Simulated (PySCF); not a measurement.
Ga2(mu-OMe)2(H)4 (C2H10Ga2O2), SMILES C[O][GaH2].C[O][GaH2] (of the two monomers; the molecule is their bridged dimer), neutral, multiplicity 1.

Geometry: PBE-D3(BJ)/def2-SVP. The isomer is the one that the SMILES or the coordinates give; other isomers of the formula were not compared.

Method: IEF-PCM-ωB97X/def2-SVP in PySCF 2.14.0.

The values are the electrostatic part of the solvation free energy, E(continuum) − E(gas) at the gas-phase geometry, in a cavity of scaled van der Waals radii (PySCF's table); cavitation and dispersion terms are not included. A continuum can't describe solvent molecules that bind to the metal. In vacuum the orbital gap is 11.69 eV. The dipole moment in vacuum is 0.07 D.

Q: Estimate the values in water (ε = 78.36), N,N-dimethylformamide (ε = 37.22), chlorobenzene (ε = 5.70). (The exact figures need the calculation; the answer reports its results.)

A: 
```csv
solvent,ε,ΔG(elec) (kcal/mol),dipole (D),gap (eV)
water,78.36,-3.7,0.11,11.84
"N,N-dimethylformamide",37.22,-3.6,0.11,11.84
chlorobenzene,5.70,-2.8,0.10,11.80
```
